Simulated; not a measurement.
Reactions of Cl₂F₂H₂Si₂ (`F[SiH2][Si](F)(Cl)Cl`).

Computed with an electronic-structure code on PBE0-D4/def2-TZVP structures; ΔE is electronic, products minus reactants. CBS: MP2 limit from def2 TZ/QZ plus the TZ coupled-cluster correction, frozen cores. This one scheme is used for every species. Functionals use def2-TZVPP. Each species was taken in one conformer, which may not be the lowest.

```json
{"reaction": "`F[SiH2][Si](F)(Cl)Cl` + `OBS` → `F[SiH2]OBS` + `F[SiH](Cl)Cl`", "CCSD(T)/CBS(def2) (kJ/mol)": "-126"}
{"reaction": "`F[SiH2][Si](F)(Cl)Cl` → `F[Si](F)(Cl)[SiH2]Cl`", "CCSD(T)/CBS(def2) (kJ/mol)": "-18"}
{"reaction": "`F[SiH2][Si](F)(Cl)Cl` → `F[SiH](Cl)Cl` + `F[SiH]`", "CCSD(T)/CBS(def2) (kJ/mol)": "?"}
{"reaction": "`F[SiH2][Si](F)(Cl)Cl` → `Cl[Si]Cl` + `F[SiH2]F`", "CCSD(T)/CBS(def2) (kJ/mol)": "120"}
{"reaction": "`F[SiH2][Si](F)(Cl)Cl` + H₂ → `F[SiH2][SiH](Cl)Cl` + H–F", "CCSD(T)/CBS(def2) (kJ/mol)": "118"}
{"reaction": "`F[SiH2][Si](F)(Cl)Cl` + `O[SiH2]C[SiH](O)O` → `F[SiH2][SiH](Cl)Cl` + `O[SiH](O)C[SiH](O)F`", "CCSD(T)/CBS(def2) (kJ/mol)": "?"}
{"reaction": "`F[SiH2][Si](F)(Cl)Cl` + HCl → `F[SiH2][Si](Cl)(Cl)Cl` + H–F", "CCSD(T)/CBS(def2) (kJ/mol)": "39"}
{"reaction": "`F[SiH2][Si](F)(Cl)Cl` + H₂O → `O[SiH2][Si](F)(Cl)Cl` + H–F", "CCSD(T)/CBS(def2) (kJ/mol)": "38"}
{"reaction": "`F[SiH2][Si](F)(Cl)Cl` + `OC(O)F` → `OC(F)O[SiH2]F` + `F[SiH](Cl)Cl`", "CCSD(T)/CBS(def2) (kJ/mol)": "?"}
{"reaction": "`F[SiH2][Si](F)(Cl)Cl` + `N=C=O` → `O=C=N[SiH2]F` + `F[SiH](Cl)Cl`", "CCSD(T)/CBS(def2) (kJ/mol)": "-120"}
```

Task: Fill in the missing values. (Estimate.)

Result: the program gave: `F[SiH2][Si](F)(Cl)Cl` → `F[SiH](Cl)Cl` + `F[SiH]`: +186.0 kJ/mol; `F[SiH2][Si](F)(Cl)Cl` + `O[SiH2]C[SiH](O)O` → `F[SiH2][SiH](Cl)Cl` + `O[SiH](O)C[SiH](O)F`: -35.7 kJ/mol; `F[SiH2][Si](F)(Cl)Cl` + `OC(O)F` → `OC(F)O[SiH2]F` + `F[SiH](Cl)Cl`: -127.9 kJ/mol.

Largest T1 diagnostic: 0.018, for `N=C=O`.

Wall-clock times of runs on species here (2 to 14 atoms): PBE0-D4/def2-TZVPP single point (21 runs), 0.05 to 7.5 s each on 2 to 4 threads, plus one NVIDIA H100 GPU for 2 of the runs; PBE0-D4/def2-TZVP vibrational analysis (17 runs), 0.15 s to 3.4 min each on 2 to 4 threads. They ran on various AMD EPYC, Arm Neoverse and Intel Xeon processors (where recorded). Some hosts and some GPUs were shared with other jobs. The program was a development build.
